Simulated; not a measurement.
Consider the ligand exchange at the Si–F bond: `CO[SiH2]F` + CH₃OH → `CO[SiH2]OC` + H–F.

Program: an electronic-structure code. Geometries: PBE0-D4/def2-TZVP. ΔE: electronic, gas phase. CBS: MP2 limit from def2 TZ/QZ plus the TZ coupled-cluster correction, frozen cores. This one scheme is used for every species. Functionals use def2-TZVPP. HSE06 is defined as in plane-wave codes. One conformer a species, not always the lowest.

| level | ΔE (kJ/mol) |
| --- | --- |
| HSE06-D4 | 39.9 |
| HF/def2-QZVPP | 54.2 |

(1) What does CCSD(T)/CBS give? (Estimate.)

Largest T1 diagnostic among the species: 0.011.

Results:

(1) The calculation gave: +39.5 kJ/mol. The listed levels differ from it by 0.4, 14.7 kJ/mol.

The D4 term adds −8.8 kJ/mol with B3LYP and −5.0 kJ/mol with PBE0; it sums over pairs of atoms, weighted by their polarisabilities, and B3LYP, whose exchange is more repulsive, gets the larger term. In def2-TZVPP, CCSD(T) changes the Hartree–Fock value by −13.7 kJ/mol (the triples alone add −2.2 kJ/mol) and MP2 changes it by −15.9 kJ/mol.

B3LYP here is the variant with VWN-RPA as its local correlation; programs differ in this.

CCSD(T)/CBS has its own doubt, a few kJ/mol and more with outer-core shells, so smaller differences from it don't rank the levels.

Wall times of runs on species here (2 to 13 atoms): PBE0-D4/def2-TZVPP single point (4 runs), 0.15 to 3.3 s each; PBE0-D4/def2-TZVP vibrational analysis (4 runs), 1.2 s to 3.4 min each. They ran on 2 to 4 threads of Intel Xeon Platinum 8259CL (where recorded). Some hosts were shared with other jobs. The program was a development build.
